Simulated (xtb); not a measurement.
xtb input:

```bash
xtb mol.xyz --gfn 1 --sp --chrg 1 --uhf 0
```
mol.xyz:
```
2

Sn    -0.00000000    -0.00000000    -0.57849087
Cl     0.00000000     0.00000000     1.70144373
```

Task: Which total energy does the run end on?

Result: -6.29734 Eh (GFN1-xTB).
